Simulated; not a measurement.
Reaction (ligand exchange at a Ga–C bond): `[CH3][Ga]([CH3])[F]` + `CCO` → `CC[O][Ga]([CH3])[F]` + CH₄

Calculated with an electronic-structure code (gas phase, PBE0-D4/def2-TZVP geometries, no zero-point term in ΔE). CBS: MP2 limit from def2 TZ/QZ plus the TZ coupled-cluster correction, frozen cores. This one scheme is used for every species. Functionals use def2-TZVPP. For Ga outer-core shells are correlated without core-valence functions, which leaves a few kJ/mol of doubt a bond. Scalar relativity is left out up to krypton. One conformer a species, not always the lowest.

```json
{"level": "PBE-D4", "ΔE (eV)": "-0.75"}
{"level": "ωB97X-V", "ΔE (eV)": "-0.80"}
{"level": "PBE", "ΔE (eV)": "-0.72"}
{"level": "r2SCAN", "ΔE (eV)": "-0.82"}
{"level": "PBE0", "ΔE (eV)": "-0.70"}
{"level": "HF/def2-TZVPP", "ΔE (eV)": "-0.85"}
{"level": "SCS-MP2/def2-TZVPP", "ΔE (eV)": "-0.87"}
{"level": "MP2/CBS(def2)", "ΔE (eV)": "-0.81"}
```

(1) What does CCSD(T)/CBS give? (Best estimate.)

Largest T1 diagnostic among the species: 0.013.

Results:

(1) The program gave: -0.79 eV. The listed levels differ from it by 0.04, -0.01, 0.07, -0.03, 0.09, -0.06, -0.08, -0.02 eV.

The D4 term adds −0.06 eV with B3LYP and −0.03 eV with PBE0; it sums over pairs of atoms, weighted by their polarisabilities, and B3LYP, whose exchange is more repulsive, gets the larger term.

B3LYP here is the variant with VWN-RPA as its local correlation; programs differ in this.

CCSD(T)/CBS has its own doubt, a few kJ/mol and more with outer-core shells, so smaller differences from it don't rank the levels.

Wall-clock times of runs on species here (5 to 14 atoms): PBE-D4/def2-TZVPP single point (4 runs), 0.3 to 2.4 s each on 2 to 4 threads, plus one NVIDIA H100 GPU for one of the runs; PBE0-D4/def2-TZVP vibrational analysis (3 runs), 1.7 to 67 s each on 2 to 4 threads. The processor was AMD EPYC 7R13 (where recorded). Some hosts and some GPUs were shared, and the program was a development build.
